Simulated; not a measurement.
Results of a calculation; reference values are marked as such.
The terbium ion Tb3+, configuration [Kr] 4d10 4f8 5s2 5p5 5d1 (not the ground configuration). Code: a radial shooting solver on a logarithmic mesh with Libxc functionals. Model: scalar-relativistic Kohn-Sham, PBE, spin-polarised, spherical densities, point nucleus; open shells are filled with parallel spins first (spin-orbit coupling, left out, can overturn this in heavy ions).

Normalised radial functions P(r) = r R(r), r in bohr:

r	4f up	4f down	5d up
0.003443	0.0000	0.0000	0.0001
0.003976	0.0000	0.0000	0.0001
0.004629	0.0000	0.0000	0.0002
0.005388	0.0000	0.0000	0.0003
0.006223	0.0000	0.0000	0.0004
0.007245	0.0000	0.0000	0.0006
0.008434	0.0000	0.0000	0.0009
0.00974	0.0000	0.0000	0.0014
0.01134	0.0001	0.0001	0.0021
0.0132	0.0001	0.0001	0.0031
0.01524	0.0002	0.0002	0.0045
0.01775	0.0003	0.0003	0.0067
0.02066	0.0005	0.0005	0.0098
0.02386	0.0008	0.0008	0.0140
0.02778	0.0014	0.0014	0.0201
0.03234	0.0024	0.0024	0.0286
0.03735	0.0040	0.0039	0.0393
0.04348	0.0066	0.0066	0.0542
0.05062	0.0110	0.0109	0.0732
0.05845	0.0174	0.0172	0.0954
0.06805	0.0278	0.0276	0.1228
0.07922	0.0438	0.0435	0.1531
0.09149	0.0662	0.0656	0.1821
0.1065	0.1001	0.0992	0.2092
0.124	0.1478	0.1464	0.2268
0.1432	0.2086	0.2067	0.2283
0.1667	0.2919	0.2891	0.2069
0.1941	0.3956	0.3918	0.1565
0.2241	0.5114	0.5062	0.0806
0.2609	0.6469	0.6399	-0.0243
0.3038	0.7868	0.7777	-0.1417
0.3508	0.9117	0.9005	-0.2462
0.4084	1.0211	1.0083	-0.3262
0.4754	1.0925	1.0791	-0.3523
0.5491	1.1157	1.1028	-0.3140
0.6392	1.0908	1.0794	-0.2055
0.7442	1.0204	1.0114	-0.0391
0.8594	0.9210	0.9154	0.1510
1	0.7941	0.7932	0.3588
1.165	0.6572	0.6618	0.5453
1.345	0.5278	0.5377	0.6795
1.566	0.3998	0.4142	0.7595
1.823	0.2871	0.3042	0.7690
2.105	0.1983	0.2161	0.7171
2.451	0.1253	0.1422	0.6127
2.853	0.0730	0.0871	0.4796
3.295	0.0401	0.0505	0.3484
3.836	0.0191	0.0255	0.2237
4.466	0.0079	0.0113	0.1263
5.158	0.0029	0.0046	0.0639
6.004	0.0009	0.0015	0.0262
6.99	0.0002	0.0004	0.0088
8.073	0.0000	0.0001	0.0025
9.398	0.0000	0.0000	0.0005

4f up: eigenvalue -38.891 eV, 0 radial nodes, <r> = 0.813 bohr, 90 % of the charge inside 1.38 bohr. 4f down: eigenvalue -33.626 eV, 0 radial nodes, <r> = 0.832 bohr, 90 % of the charge inside 1.42 bohr. 5d up: eigenvalue -27.068 eV, 2 radial nodes at r = 0.253, 0.768 bohr, <r> = 2.06 bohr, 90 % of the charge inside 3.09 bohr.

The calculation behind this took 0.41 s of wall time on one thread (processor not recorded).
